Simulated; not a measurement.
Lr14+, configuration [Hg] 5f(5/2: 5, 7/2: 2) 6p(1/2: 2, 3/2: 0) (not the ground configuration). Method: Dirac Kohn-Sham, relativistic LDA (MacDonald-Vosko exchange, VWN5 correlation), spin-unpolarised, spherical densities, finite nucleus; Fermi nuclear charge, rms radius 5.95 fm (estimated from 0.836 A^(1/3) + 0.57 fm); computed with a radial shooting solver on a logarithmic mesh with Libxc functionals.

Unscreened Slater integrals over Kohn-Sham orbitals (eV). Large and small components are both included. Empty in this configuration: 6p3/2.

F0(5f7/2,5f7/2): 30.011
F2(5f7/2,5f7/2): 15.536
F4(5f7/2,5f7/2): 10.440
F6(5f7/2,5f7/2): 7.7885
F0(5f7/2,5f5/2): 30.243
F2(5f7/2,5f5/2): 15.641
F4(5f7/2,5f5/2): 10.508
G2(5f7/2,5f5/2): 15.605
G4(5f7/2,5f5/2): 10.487
G6(5f7/2,5f5/2): 7.8237
F0(5f7/2,6p1/2): 24.785
G4(5f7/2,6p1/2): 5.3505
F0(5f7/2,6s1/2): 25.672
G3(5f7/2,6s1/2): 6.8416
F0(5f7/2,6p3/2): 22.779
F2(5f7/2,6p3/2): 9.7012
G2(5f7/2,6p3/2): 4.4176
G4(5f7/2,6p3/2): 3.6788
F0(5f5/2,5f5/2): 30.483
F2(5f5/2,5f5/2): 15.758
F4(5f5/2,5f5/2): 10.586
F0(5f5/2,6p1/2): 24.893
G2(5f5/2,6p1/2): 6.6167
F0(5f5/2,6s1/2): 25.795
G3(5f5/2,6s1/2): 6.6442
F0(5f5/2,6p3/2): 22.863
F2(5f5/2,6p3/2): 9.6087
G2(5f5/2,6p3/2): 4.2349
G4(5f5/2,6p3/2): 3.5533
F0(6p1/2,6p1/2): 22.197
F0(6p1/2,6s1/2): 22.745
G1(6p1/2,6s1/2): 15.883
F0(6p1/2,6p3/2): 20.849
G2(6p1/2,6p3/2): 10.462
F0(6s1/2,6s1/2): 23.353
F0(6s1/2,6p3/2): 21.261
G1(6s1/2,6p3/2): 12.568
F0(6p3/2,6p3/2): 19.815
F2(6p3/2,6p3/2): 10.943

Cost: the run behind this took 0.28 s (wall time) on one thread (processor not recorded).
